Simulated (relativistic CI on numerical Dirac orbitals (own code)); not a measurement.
Radial Dirac CI calculation of At²⁺.

Command:

```sh
python run_levels.py task.json out
```

Input:

```
atom At  Z=85  charge=2  electrons=83
nucleus A=210  rms_radius_fm=6.0930
hamiltonian dirac-coulomb  breit=on  qed=on  c_scale=1
orbitals kli  potential=per-configuration
slater_scale 1
correlation none
mixing on
grid step=0.0125 r_max=107.9
scf mixing=0.4 start=green max_iterations=150 tolerance=2e-08 node_fill=0.05
configurations
  [Xe] 4f14 5d10 6s2 6p3
  [Xe] 4f14 5d10 6s2 6p2 6d
  [Xe] 4f14 5d10 6s 6p4
  [Xe] 4f14 5d10 6s2 6p 6d2
  [Xe] 4f14 5d10 6s2 6p2 7s
end
```

Output:

```
SCF 1: [Xe] 4f14 5d10 6s2 6p3
 iter      energy (Ha)   residual   last orbital (Ha)
    1    -22864.914771   3.18e+00     -1.63629
    2    -22903.865991   9.36e-01     -1.07337
    3    -22907.089660   2.89e-01     -0.94176
    4    -22907.352973   1.39e-01     -0.97368
    5    -22907.376277   1.46e-02     -0.95748
    6    -22907.374891   6.86e-03     -0.95502
    7    -22907.376373   2.64e-03     -0.95667
    8    -22907.376084   5.28e-04     -0.95639
    9    -22907.376013   1.33e-05     -0.95630
   10    -22907.376010   5.04e-06     -0.95631
   11    -22907.376011   3.48e-07     -0.95631
   12    -22907.376011   7.32e-09     -0.95631
SCF 2: [Xe] 4f14 5d10 6s2 6p2 6d
 iter      energy (Ha)   residual   last orbital (Ha)
    1    -22864.895954   3.16e+00     -0.80338
    2    -22903.381483   9.36e-01     -0.53637
    3    -22906.589792   2.91e-01     -0.48534
    4    -22906.848507   1.40e-01     -0.49799
    5    -22906.871629   2.01e-02     -0.49122
    6    -22906.869894   6.95e-03     -0.48924
    7    -22906.871157   1.36e-03     -0.48990
    8    -22906.870941   2.12e-04     -0.48981
    9    -22906.870965   7.27e-05     -0.48982
   10    -22906.870974   3.51e-06     -0.48982
   11    -22906.870975   5.46e-07     -0.48982
   12    -22906.870975   9.52e-09     -0.48982
SCF 3: [Xe] 4f14 5d10 6s 6p4
 iter      energy (Ha)   residual   last orbital (Ha)
    1    -22864.651723   3.16e+00     -1.63629
    2    -22903.334796   9.35e-01     -1.07065
    3    -22906.551218   2.91e-01     -0.94109
    4    -22906.811299   1.39e-01     -0.97662
    5    -22906.835055   1.61e-02     -0.95977
    6    -22906.833722   6.97e-03     -0.95650
    7    -22906.835149   2.80e-03     -0.95836
    8    -22906.834831   3.20e-04     -0.95797
    9    -22906.834793   1.17e-05     -0.95791
   10    -22906.834790   4.43e-06     -0.95791
   11    -22906.834791   3.18e-07     -0.95791
   12    -22906.834791   7.02e-09     -0.95791
SCF 4: [Xe] 4f14 5d10 6s2 6p 6d2
 iter      energy (Ha)   residual   last orbital (Ha)
    1    -22864.826396   3.13e+00     -0.80338
    2    -22902.838355   9.34e-01     -0.54537
    3    -22906.041966   2.94e-01     -0.50473
    4    -22906.295878   1.41e-01     -0.52854
    5    -22906.320019   2.69e-02     -0.52092
    6    -22906.317849   9.02e-03     -0.51768
    7    -22906.319089   6.29e-04     -0.51851
    8    -22906.319197   2.55e-04     -0.51863
    9    -22906.319162   4.80e-05     -0.51860
   10    -22906.319168   3.11e-06     -0.51860
   11    -22906.319169   8.18e-07     -0.51860
   12    -22906.319169   2.69e-08     -0.51860
   13    -22906.319169   1.50e-09     -0.51860
SCF 5: [Xe] 4f14 5d10 6s2 6p2 7s
 iter      energy (Ha)   residual   last orbital (Ha)
    1    -22865.350161   3.15e+00     -0.71909
    2    -22903.395700   9.38e-01     -0.57310
    3    -22906.631143   2.88e-01     -0.53199
    4    -22906.888080   1.41e-01     -0.53794
    5    -22906.911209   1.79e-02     -0.53278
    6    -22906.909592   6.20e-03     -0.53120
    7    -22906.910801   1.47e-03     -0.53157
    8    -22906.910596   6.60e-05     -0.53150
    9    -22906.910597   1.05e-05     -0.53149
   10    -22906.910594   4.32e-06     -0.53149
   11    -22906.910595   1.66e-06     -0.53149
   12    -22906.910595   6.91e-09     -0.53149
orbital energies (Ha): 5s -7.6284  5p1/2 -5.9012  5p3/2 -4.8203  5d3/2 -2.3616  5d5/2 -2.2197  6s -1.4992  6p1/2 -1.0903  6p3/2 -0.9563
configuration averages (Ha): Dirac-Coulomb, Breit, QED
  6s2 6p3                     -22907.376010   28.150835   19.488902
  6s2 6p2 6d                  -22906.870975   28.149681   19.488877
  6s 6p4                      -22906.834791   28.150855   19.486689
  6s2 6p 6d2                  -22906.319169   28.148384   19.488825
  6s2 6p2 7s                  -22906.910595   28.150013   19.489415
levels: no., configuration, term, J, E (cm-1), weight
   1 6s2 6p3                4S*  3/2              0.0  0.52
   2 6s2 6p3                2D*  3/2          23577.9  0.56
   3 6s2 6p3                2D*  5/2          31216.6  0.99
   4 6s2 6p3                2P*  1/2          40389.9  0.99
   5 6s2 6p3                2P*  3/2          64653.9  0.61
   6 6s2 6p2 7s             4P   1/2          92344.9  0.58
   7 6s2 6p2 6d             4F   3/2          94858.2  0.41
   8 6s 6p4                 4P   5/2          96500.2  0.32
   9 6s 6p4                 4P   5/2         107862.6  0.32
  10 6s2 6p2 6d             4F   3/2         113872.3  0.30
  11 6s 6p4                 4P   1/2         115992.5  0.32
  12 6s2 6p2 7s             4P   3/2         116003.7  0.76
  13 6s2 6p2 7s             2P   1/2         118028.7  0.30
  14 6s2 6p2 6d             2P   3/2         120491.3  0.32
lowest total energy -22859.885431 Ha
end: converged
```

Against the reference input this run has: nuclear radius 6.093 fm. The reference run ends at -22861.142174 Ha with Breit and QED terms. With a changed speed of light or nuclear radius the levels are not those of the real ion, and the QED model is not rescaled.

With so few configurations and no correlation, terms lie too far apart (by 10 to 50 % or more near neutrality), their order can be wrong, and levels of other configurations are missing.
